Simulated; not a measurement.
Two isomers of C3H2F4: A = `C=C(F)C(F)(F)F`, B = `FC(F)=CC(F)F`.

Isolated molecules relaxed with PBE0-D4/def2-TZVP; ΔE leaves out vibrations. CBS: MP2 limit from def2 TZ/QZ plus the TZ coupled-cluster correction, frozen cores. Functionals use def2-TZVPP. B3LYP here is the variant with VWN-RPA as its local correlation; programs differ in this. Each species was taken in one conformer, which may not be the lowest.

Problem. Which is lower in electronic energy at CCSD(T)/CBS, and by how much? (An estimate is asked.)

Solution. Computed: A, by 7.0 kcal/mol.

Problem. Give E(B) − E(A) in kcal/mol with B3LYP, PBE-D4, CCSD/def2-TZVPP, HF/def2-TZVPP, ωB97M-V, MP2/def2-TZVPP, CCSD(T)/def2-TZVPP. (Best estimate.)

Solution. The calculation gave: B3LYP 4.9, PBE-D4 4.5, CCSD/def2-TZVPP 7.0, HF/def2-TZVPP 7.1, ωB97M-V 6.6, MP2/def2-TZVPP 6.5, CCSD(T)/def2-TZVPP 7.1. None reverses the order clearly.

Problem. Does the order hold for the free energy at 298.15 K (harmonic terms from PBE0-D4)? (Estimate.)

Solution. The program gave: Yes: G(B) − G(A) = +7.1 kcal/mol, for one conformer each. Modes under 60 cm⁻¹, often nearly free rotors, make the harmonic entropy too high.

Largest T1 diagnostic: 0.012.

At CCSD(T), def2-SVP lies +1.9 kcal/mol from the extrapolated value and def2-TZVPP +0.1 kcal/mol. Leaving LDA and LC-ωPBE aside and taking each functional with its dispersion term where it has one, the values, not all of them listed here, spread over 2.1 kcal/mol, from PBE-D4 to r2SCAN0-D4. LDA lies +1.1 kcal/mol from PBE without D4.

Wall-clock times of runs on species here (9 atoms): PBE-D4/def2-TZVPP single point (2 runs), 2 to 2.4 s each; r2SCAN0-D4/def2-TZVPP single point (2 runs), 3.6 to 5.5 s each; wB97M-V/def2-TZVPP single point (2 runs), 8 to 11 s each; CCSD(T)/def2-TZVPP single point (2 runs), 3.3 to 5.1 min each. They ran on 4 threads of Arm Neoverse V1 (where recorded). Some hosts were shared, and the program was a development build.
